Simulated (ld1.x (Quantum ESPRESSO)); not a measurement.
Building the TM potential for francium (BP86, scalar-relativistic).

Fr (Z = 87), norm-conserving Troullier–Martins (Kleinman–Bylander form), made with ld1.x (Quantum ESPRESSO) 7.5 (BP86, scalar-relativistic). Core [Xe] 4f14 5d10, reference 6s2 6p6 6d0.5 7s0.5 7p0. Waves: 6s (bound): rc 2.55 bohr; 6p (bound): rc 2.80 bohr; 6d (bound): rc 4.20 bohr. Local part: all-electron potential smoothed inside 2.10 bohr (lloc = -1). Core correction: a·sin(br)/r model core inside 2.30 bohr.

Occupied shells without a wave of their own: 7s. They enter only through the test configuration that unscreens the potential, and ld1.x also counts them in the model core charge.

What the tests gave:

| Item | Value |
| --- | --- |
| Configuration tests | 4 of 7 tests not solved or not reliable; not counted: 6s2 6p6 6d0 7s1 7p0 (an occupied level unbound or not found, printed error -2.0 eV); 6s1 6p6 6d0 7s1 7p0 (an occupied level unbound or not found, printed error -6.2 eV); 6s2 6p5 6d0 7s1 7p0 (an occupied level unbound or not found, printed error -5.2 eV) |

A Bessel basis up to 400 Ry misses an occupied level by 0.39 Ry, so cutoffs and ghosts were not judged. The potential misses its own reference levels by up to 5.3 eV, so it is not fit for use. ld1.x takes every shell without a wave as core, so the model core holds the 7s electrons as well and exchange and correlation see them twice. This cancels in the reference configuration, but the file is broken for other ones, and its errors say nothing about a proper core correction.

Generation and tests took about 6.5 s on one core of a shared server CPU.
